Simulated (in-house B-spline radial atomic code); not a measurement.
Ionisation energies along the 82-electron series, configuration [Xe] 4f14 5d10 5f2 6s2, as differences of self-consistent energies. Dirac energy differences include first-order Breit, QED and recoil terms. NIST's values go from ground level to ground level; the uncertainty of those that are theory runs from under 0.1 % in few-electron ions to several per cent in heavy many-electron ones. Computed with a radial B-spline atomic code at the basis-set limit: Dirac-Hartree-Fock, average of the configuration, finite nuclei.

For ions that NIST doesn't list, the configuration is carried over from the isoelectronic series.

```csv
ion,configuration after,ionisation energy (eV),IE/(q+1)² (eV),Breit and QED recoil part (eV),tabulated value (eV),computed minus tabulated (eV)
Bk15+,[Xe] 4f14 5d10 5f1 6s2,266.0,1.039,0.13911,279,-13.0
Cf16+,[Xe] 4f14 5d10 5f1 6s2,295.9,1.024,0.14256,310,-14.1
Es17+,[Xe] 4f14 5d10 5f1 6s2,327.1,1.0096,0.14513,342,-14.9
Fm18+,[Xe] 4f14 5d10 5f1 6s2,359.5,0.99584,0.14682,377,-17.5
Md19+,[Xe] 4f14 5d10 5f1 6s2,393.1,0.98274,0.14762,412,-18.9
No20+,[Xe] 4f14 5d10 5f1 6s2,427.9,0.97026,0.14753,448,-20.1
Lr21+,[Xe] 4f14 5d10 5f1 6s2,463.9,0.95839,0.14652,487,-23.1
Rf22+,[Xe] 4f14 5d10 5f1 6s2,501.0,0.94709,0.1446,-,-
Db23+,[Xe] 4f14 5d10 5f1 6s2,539.3,0.93633,0.14174,-,-
Sg24+,[Xe] 4f14 5d10 5f1 6s2,578.8,0.92608,0.13792,-,-
Bh25+,[Xe] 4f14 5d10 5f1 6s2,619.4,0.91631,0.13312,-,-
Hs26+,[Xe] 4f14 5d10 5f1 6s2,661.2,0.90699,0.12734,-,-
Mt27+,[Xe] 4f14 5d10 5f1 6s2,704.1,0.8981,0.12049,-,-
Ds28+,[Xe] 4f14 5d10 5f1 6s2,748.2,0.88962,0.1126,-,-
Rg29+,[Xe] 4f14 5d10 5f1 6s2,793.4,0.8815,0.10363,-,-
Cn30+,[Xe] 4f14 5d10 5f1 6s2,839.7,0.87374,0.09351,-,-
Fl32+,[Xe] 4f14 5d10 5f1 6s2,935.7,0.85919,0.069659,-,-
Mc33+,[Xe] 4f14 5d10 5f1 6s2,985.3,0.85236,0.055847,-,-
Lv34+,[Xe] 4f14 5d10 5f1 6s2,1036.1,0.84581,0.040674,-,-
Ts35+,[Xe] 4f14 5d10 5f1 6s2,1088.0,0.83952,0.024123,-,-
Og36+,[Xe] 4f14 5d10 5f1 6s2,1141.0,0.83347,0.0061189,-,-
```

Where a p, d or f electron is removed, the computed value is a mean over both j, so it misses the tabulated one by a part of the spin-orbit splitting; averaging over terms and missing correlation add to the gap, relatively most at low charge.

Time and hardware: 42 timed runs behind this needed 0.86 to 3.8 s of wall time each (median 1.4 s), on one thread (processor not recorded).
